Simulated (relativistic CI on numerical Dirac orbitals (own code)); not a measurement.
## Pa4+: N4,5 absorption edge

Computed with this model: Dirac-Coulomb-Breit CI, KLI orbitals optimised for each configuration, QED by a radiative potential, valence Slater integrals scaled by 0.8, multiplet model of core-to-valence dipole absorption; configurations [Rn] 5f → [Kr] 4d9 4f14 5s2 5p6 5d10 5f2 6s2 6p6; 300 K; Lorentzian 1.8 eV and Gaussian 0.5 eV FWHM. Energies are those of the free ion, without screening or charge transfer. The branching ratio is the share of the lower-energy edge in the whole absorption, uncertain by about 0.02 where the edges overlap. S is read from ⟨S²⟩ = S(S + 1).

free ion: ground-state S = 0.50, centroid 724.95 eV, branching ratio 0.686. Peaks (eV, height): 712.8 (100), 751.5 (46).

The statistical ratio of this edge is 3/5 = 0.600. Values above it arise where the holes sit mainly in the j = l + 1/2 valence subshell or the ground state has high spin; values below it where core-valence Coulomb terms move weight to the upper edge, as in nearly empty shells. At deep edges of heavy elements the radial integrals of the two core levels differ, which raises the baseline.

Strongest unbroadened transitions for free ion:

```tsv
Energy (eV)	Relative strength
711.53	16.0
711.60	11.9
712.06	29.6
712.40	4.5
712.44	100.0
712.58	42.1
712.64	41.4
713.15	57.3
713.24	47.5
713.64	43.8
751.11	56.8
751.22	39.3
751.70	19.7
751.90	25.6
752.05	11.5
752.15	6.2
752.32	8.9
753.32	11.1
```
